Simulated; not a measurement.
Values are calculated unless marked as measured or tabulated.
The antimony ion Sb3+, 48 electrons, occupied as [Kr] 4d10 5s2.

Code: a radial shooting solver on a logarithmic mesh with Libxc functionals. Model: scalar-relativistic Kohn-Sham, PBEsol, spin-polarised, spherical densities, finite nucleus; Fermi nuclear charge, rms radius 4.6802 fm.

Energy parts (eV):
total: -176238.701
kinetic: 184305.778
electron-nucleus: -424904.228
Hartree: 68889.019
exchange-correlation: -4529.270

Orbitals (lengths in bohr, moments of r in powers of bohr; r(90%) holds 90 % of the orbital's charge):
orbital	occ.	eigenvalue (eV)	r(90%)	<1/r>
1s	2	-30318.13	0.0511	54.30
2s	2	-4639.089	0.190	12.41
2p	6	-4168.708	0.174	11.91
3s	2	-933.1214	0.486	4.420
3p	6	-779.7740	0.494	4.207
3d	10	-545.5347	0.481	3.976
4s	2	-178.1304	1.14	1.760
4p	6	-131.1255	1.25	1.603
4d	10	-62.7654	1.57	1.302
5s	2	-38.9790	2.90	0.6438
5p	0	-28.8660	3.40	0.5460
5d	0	-16.3396	4.81	0.3863

The highest occupied level is 5s at -38.979 eV. For comparison, the ionisation energy in NIST's Atomic Spectra Database is 43.80 eV (measured). In exact Kohn-Sham theory the highest level is minus the ionisation energy, but local and semilocal functionals leave it too shallow, through self-interaction and a potential that decays too fast; potentials with the right tail come closer.

Timing: the calculation behind this took 0.21 s of wall time on one thread of Arm Neoverse V2. The host was shared, so the time is rough.
